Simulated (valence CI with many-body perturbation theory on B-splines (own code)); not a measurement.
# Sg65+: E2, M1 decay

Computed by configuration interaction combined with many-body perturbation theory (CI+MBPT): five valence electrons over a frozen Dirac-Fock core [Kr], radial functions for each j: 7 s, 7 p, 8 d, 6 f, 4 g, 1 h, with the one-electron correlation potential Σ1 (screened to all orders), the two-electron term Σ2, the three-electron term Σ3, Breit, model QED; selected single and double excitations, second order for the rest (own B-spline code, finite nucleus).

The last digits are not significant, and no measured levels were compared; by estimate large intervals hold to a few tenths of a per cent, small ones and those within an open d or f shell to about a per cent. The list stops below the first excitations out of the core. Only levels of the ground parity were solved; by the run's estimate the other parity begins above the list, which can be wrong where configurations are misplaced.

Lines 1 to 21 of 21 in falling wavelength, among levels below 1876400 cm⁻¹, chosen from the decays that carry over 1 % of a level's rate. Wavelengths and rates use the calculated energies. Electric multipoles are in the length gauge, E1 and E2 with the static RPA response of the core. Weak lines are less certain than strong ones. Lines between different terms over intervals too small for the method are left out, as are lines whose strength nearly cancels. The highest levels of a list are the least certain. Branching is blank where the lifetime is uncertain.

Levels are named by their leading jj configuration (3d3/2^4 stands for four electrons in 3d with j = 3/2), which in mixed levels can hold well under half, so a name can repeat and another be missing. Letters in brackets count levels of one name in rising energy.

| λ vac (Å) | Upper | Lower | Type | A (s⁻¹) | Branch % |
| --- | --- | --- | --- | --- | --- |
| 8982 | (4d3/2^3 4d5/2^2) J=11/2 | (4d3/2^3 4d5/2^2) J=7/2 [a] | E2 | 1.48e-07 |  |
| 2559 | (4d3/2^3 4d5/2^2) J=9/2 | (4d3/2^3 4d5/2^2) J=7/2 [a] | M1 | 4.45e+02 | 2.9 |
| 1298 | (4d3/2^3 4d5/2^2) J=1/2 | (4d3/2^3 4d5/2^2) J=3/2 [a] | M1 | 6.92e+03 | 13.3 |
| 847.0 | (4d3/2^3 4d5/2^2) J=5/2 [b] | (4d3/2^3 4d5/2^2) J=5/2 [a] | M1 | 8.23e+03 | 3.8 |
| 115.2 | (4d3/2^2 4d5/2^3) J=7/2 | (4d3/2^3 4d5/2^2) J=5/2 [b] | M1 | 3.39e+06 | 16.2 |
| 115.1 | (4d3/2^2 4d5/2^3) J=5/2 | (4d3/2^3 4d5/2^2) J=3/2 [a] | M1 | 1.12e+06 | 3.2 |
| 113.7 | (4d3/2^2 4d5/2^3) J=5/2 | (4d3/2^3 4d5/2^2) J=7/2 [a] | M1 | 2.16e+06 | 6.1 |
| 112.7 | (4d3/2^3 4d5/2^2) J=5/2 [a] | (4d3/2^4 4d5/2) J=5/2 | M1 | 1.97e+07 | 100.0 |
| 112.4 | (4d3/2^2 4d5/2^3) J=7/2 | (4d3/2^3 4d5/2^2) J=9/2 | M1 | 4.67e+06 | 22.3 |
| 107.7 | (4d3/2^2 4d5/2^3) J=7/2 | (4d3/2^3 4d5/2^2) J=7/2 [a] | M1 | 7.52e+06 | 35.9 |
| 106.7 | (4d3/2^2 4d5/2^3) J=5/2 | (4d3/2^3 4d5/2^2) J=5/2 [a] | M1 | 3.19e+07 | 90.2 |
| 105.9 | (4d3/2^3 4d5/2^2) J=7/2 [a] | (4d3/2^4 4d5/2) J=5/2 | M1 | 8.48e+06 | 99.8 |
| 104.7 | (4d3/2^3 4d5/2^2) J=3/2 [a] | (4d3/2^4 4d5/2) J=5/2 | M1 | 1.71e+07 | 100.0 |
| 101.6 | (4d3/2^3 4d5/2^2) J=9/2 | (4d3/2^4 4d5/2) J=5/2 | E2 | 1.50e+04 | 96.2 |
| 101.4 | (4d3/2^2 4d5/2^3) J=7/2 | (4d3/2^3 4d5/2^2) J=5/2 [a] | M1 | 5.18e+06 | 24.7 |
| 99.50 | (4d3/2^3 4d5/2^2) J=5/2 [b] | (4d3/2^4 4d5/2) J=5/2 | M1 | 1.56e+05 | 71.1 |
| 99.50 | (4d3/2^3 4d5/2^2) J=5/2 [b] | (4d3/2^4 4d5/2) J=5/2 | E2 | 5.43e+04 | 24.8 |
| 97.58 | (4d3/2^3 4d5/2^2) J=7/2 [b] | (4d3/2^4 4d5/2) J=5/2 | M1 | 3.40e+05 | 99.5 |
| 96.89 | (4d3/2^3 4d5/2^2) J=1/2 | (4d3/2^4 4d5/2) J=5/2 | E2 | 4.51e+04 | 86.7 |
| 88.77 | (4d3/2^3 4d5/2^2) J=3/2 [b] | (4d3/2^4 4d5/2) J=5/2 | M1 | 8.76e+05 | 94.9 |
| 88.77 | (4d3/2^3 4d5/2^2) J=3/2 [b] | (4d3/2^4 4d5/2) J=5/2 | E2 | 3.24e+04 | 3.5 |

Timing: the calculation behind this took 2.8 min (wall time) on one thread of Arm Neoverse V1. The host was shared with other jobs, which can slow a run.
